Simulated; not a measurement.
Species: Pu. Configuration: [Rn] 5f4.25 6d1.75 7s2 (fractional occupations, a model configuration). All-electron calculation, scalar-relativistic Kohn-Sham, r2SCAN, spin-unpolarised, spherical densities, finite nucleus; meta-GGA in the generalised Kohn-Sham scheme; Fermi nuclear charge, rms radius 5.8948 fm. Program: a radial shooting solver on a logarithmic mesh with Libxc functionals.

X-ray form factor f0, the Fourier transform of the density (f0(0) = 94):

| sin(theta)/lambda (1/angstrom) | f0 (electrons) |
|---|---|
| 0.05 | 92.246 |
| 0.1 | 88.151 |
| 0.15 | 83.434 |
| 0.2 | 78.786 |
| 0.25 | 74.333 |
| 0.3 | 70.141 |
| 0.4 | 62.739 |
| 0.5 | 56.586 |
| 0.6 | 51.363 |
| 0.8 | 42.866 |
| 1 | 36.372 |
| 1.25 | 30.143 |
| 1.5 | 25.180 |
| 2 | 18.205 |

Run time: the run behind this took 0.11 s of wall time on one thread (processor not recorded).
